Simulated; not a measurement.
Input (LC-wPBE/def2-TZVPD):

Input:
```yaml
crystal:
  periodic: [false, false, false]
  atoms:
    - {symbol: Sr, position_ang: [-0.33406487, -0.84412677, -0.58536016]}
    - {symbol: Cl, position_ang: [1.34919293, 1.19623489, -0.26723016]}
    - {symbol: Cl, position_ang: [-0.60245968, 0.69063672, 1.57568229]}
basis:
  gaussian:
    orbitals: def2-TZVPD
hamiltonian:
  xc: {name: LC-wPBE}
total_charge: 1
magnetization: {spin_polarized: true, initial_magnetization: 1}
output: {forces: true}
```

Output:

```
Functional definition: LC-wPBE
integrals: 0.07 GiB planned
873 factors; their error is unknown
integrals: 0.10 GiB planned
319 factors; integrals over basis functions are off by at most 3.7e-5 eV
mean field: 0.60 GiB planned
mean field evaluation 1: about -25867.6918 eV, gradient 2.5e1 eV
mean field evaluation 2: about -25870.2336 eV, gradient 1.7e1 eV
mean field evaluation 4: about -25871.1036 eV, gradient 3.8e-1 eV
mean field evaluation 8: about -25871.1033 eV, gradient 4.5e-2 eV
mean field evaluation 16: about -25871.1034 eV, gradient 1.7e-4 eV
mean field -25871.10338718 eV, -950.7455134152 hartree, gradient 4.2e-5 eV, S^2 0.760244; 1 other end points of the search recorded, 0 dependent functions left out
the calculation of the forces begins
reference -25871.10338721 eV, -950.7455134161 hartree; 22, 21 occupied and 103, 104 virtual orbitals, 873 factors
Total energy: -25871.10338721 eV, -950.7455134161 hartree
Atom 0 at    -0.334065    -0.844127    -0.585360 Å, force     0.042822     0.108204     0.075034 eV/Å
Atom 1 at     1.349193     1.196235    -0.267230 Å, force    -0.379757    -0.146936     0.300863 eV/Å
Atom 2 at    -0.602460     0.690637     1.575682 Å, force     0.336935     0.038731    -0.375897 eV/Å
Dipole moment:    -0.655710    -1.656872    -1.148959 e Å
```
